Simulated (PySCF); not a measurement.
## Fm⁸⁸⁺ (fermium, charge +88): Hartree-Fock from Schrödinger to Dirac-Coulomb

Occupied: 1s1/2, 2s1/2, 2p1/2, 2p3/2, 3s1/2. Hartree-Fock calculated with PySCF 2.14 in an uncontracted even-tempered set (19 s from 18 bohr⁻², ratio 2.3; 17 p from 21 bohr⁻², ratio 2.3), Gaussian nucleus throughout. NR is non-relativistic, sf-X2C the spin-free one-electron X2C Hamiltonian, X2C adds the bare one-electron spin-orbit term, X2C-SNSO screens it by Boettger's factors, DC is four-component Dirac-Coulomb, and the Gaunt term is added at first order (total energies over the DC spinors, levels after relaxing the spinors in that mean field). QED terms are absent. Levels marked empty are virtual spinors of this ion; the basis has s and p functions only, so 3d, which can lie below the n = 4 levels, is absent.

```tsv
Hamiltonian	E (hartree)	E − E(DC) (hartree)	CPU seconds
NR	-20073.7175	3191.1499	0.59
sf-X2C	-23126.2887	138.5787	0.48
X2C	-23250.7322	14.1352	0.48
X2C-SNSO	-23244.9013	19.9661	0.43
DC	-23264.8674	0.0000	25
DC+Gaunt	-23223.4481	41.4193	51
```

| level (eV) | NR | sf-X2C | X2C | X2C-SNSO | DC | DC+Gaunt |
| --- | --- | --- | --- | --- | --- | --- |
| 1s1/2 | -129115.1 | -152329.6 | -152223.5 | -152228.5 | -152503.0 | -151832.5 |
| 2s1/2 | -29796.9 | -36714.7 | -36687.8 | -36689.0 | -36738.1 | -36654.8 |
| 2p1/2 | -29248.8 | -31349.9 | -35995.1 | -35863.6 | -35914.9 | -35773.5 |
| 2p3/2 | -29248.8 | -31349.9 | -29848.1 | -29875.3 | -29902.8 | -29822.1 |
| 3s1/2 | -12665.1 | -14869.2 | -14864.3 | -14864.5 | -14876.6 | -14853.9 |
| 3p1/2 (empty) | -12339.3 | -13200.1 | -14457.3 | -14422.7 | -14436.5 | -14400.3 |
| 3p3/2 (empty) | -12339.3 | -13200.1 | -12778.5 | -12786.2 | -12792.4 | -12771.2 |
| 4s1/2 (empty) | -6905.1 | -7833.4 | -7831.5 | -7831.6 | -7836.1 | -7827.5 |

```tsv
interval (eV)	sf-X2C	X2C	X2C-SNSO	DC	DC+Gaunt
2p3/2 − 2p1/2	-5.568e-11	6147	5988	6012	5951
3p3/2 − 3p1/2	1.369e-09	1679	1637	1644	1629
```

Weight of the small component: 1s1/2 0.155, 2s1/2 0.0380, 2p1/2 0.0380, 2p3/2 0.0313, 3s1/2 0.0150, 3p1/2 0.0148, 3p3/2 0.0130, 4s1/2 0.00776.

Koopmans' value for the highest occupied level at DC+Gaunt: 14853.9 eV, against an ionisation energy of 14800 ± 300 eV (theoretical estimate listed by NIST; NIST Atomic Spectra Database, ionization energies); the former lacks relaxation, correlation, QED and recoil.

The whole ladder took 85 s of wall time on 1 thread of Intel(R) Xeon(R) Platinum 8375C CPU @ 2.90GHz (shared host), launched as `OMP_NUM_THREADS=1 python relrun2.py TASK.json OUT` (a driver that calls PySCF for each Hamiltonian).
